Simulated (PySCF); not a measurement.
Ag(PMe3)(OH), C3H10AgOP (singlet state).
Cartesian coordinates in Å at the PBE0-D3(BJ)/def2-SVP level; atoms count from 1:
```
atom  x, y, z in Å
Ag1   -0.016   -0.006   -2.273
P2    -0.034    0.029    0.043
C3    -0.638    1.587    0.788
C4    -1.071   -1.248    0.844
C5     1.599   -0.208    0.831
H6    -0.626    1.540    1.889
H7    -1.664    1.779    0.444
H8    -0.005    2.420    0.451
H9    -2.114   -1.124    0.519
H10   -0.733   -2.243    0.522
H11   -1.020   -1.181    1.942
H12    2.016   -1.175    0.515
H13    2.284    0.582    0.490
H14    1.526   -0.181    1.929
O15   -0.054    0.045   -4.257
H16    0.514   -0.648   -4.609
```

Computed with PySCF, PBE0-D3(BJ)/def2-SVP geometry optimisation, gas phase, def2 core potentials past Kr.

**Question.** Which atoms are bound to Ag1, and at what distances?

**Answer.** 2 atoms: O15 1.986 Å, P2 2.316 Å. The nearest atom not counted as bound is H16, at 2.48 Å.

**Question.** What is the shape at Ag1?

**Answer.** Almost linear: angle 177.2°.

**Question.** What are the other bond lengths?

**Answer.** P2–C3, P2–C4, P2–C5 1.829 Å; C3–H6 and 8 like bonds 1.100 Å; O15–H16 0.963 Å.

**Question.** Give some angles away from the centre.

**Answer.** Ag1–P2–C3 115.0°, C3–P2–C4 103.2°.

Charge 0, singlet. Whether it is a minimum is left open (no frequencies).

Run time: the PBE0-D3(BJ)/def2-SVP geometry optimisation behind this (16 atoms in its input) took 92 s (wall time) on one thread of Arm Neoverse V1, with a peak memory of 0.64 GiB. The host was shared with other jobs, which can slow a run.
